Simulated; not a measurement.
Exchange energies: the exact (Fock) value of the Kohn-Sham orbitals and density-functional approximations, as 100 (|E| - |E exact|)/|E exact|, negative where the magnitude is too small. Species: Mn [Ar] 3d5 4s2; Br2+ [Ar] 3d10 4s2 4p3; Yb [Xe] 4f14 6s2; Ba2+ [Xe]; Rg [Rn] 5f14 6d10 7s1. All-electron calculation, non-relativistic Kohn-Sham, exchange-only LDA, spin-polarised, spherical densities, point nucleus. Program: a radial shooting solver on a logarithmic mesh with Libxc functionals. Every spin shell is full or empty, so the densities are truly spherical. Functionals are evaluated on that one density, not self-consistently.

| functional | Mn | Br2+ | Yb | Ba2+ | Rg |
|---|---|---|---|---|---|
| exact (hartree) | -50.7652 | -88.8789 | -275.620 | -188.708 | -586.687 |
| LDA | -6.39 | -5.55 | -3.78 | -4.65 | -3.29 |
| PBE | -0.23 | -0.35 | -0.06 | -0.43 | -0.35 |
| PW91 | +0.21 | +0.08 | +0.34 | -0.01 | +0.01 |
| OPTX | +0.65 | +0.93 | +2.01 | +1.33 | +2.25 |
| G96 | +0.44 | +0.39 | +0.74 | +0.36 | +0.46 |
| SCAN | +0.42 | +0.29 | +0.30 | +0.14 | -0.05 |
| r2SCAN | +0.14 | +0.02 | +0.05 | -0.14 | -0.27 |
| MVS | +0.03 | +0.07 | +0.25 | +0.05 | 0.00 |

Cost: 5 timed runs behind this took 0.14 to 0.34 s of wall time each (median 0.19 s), on one thread (processor not recorded).
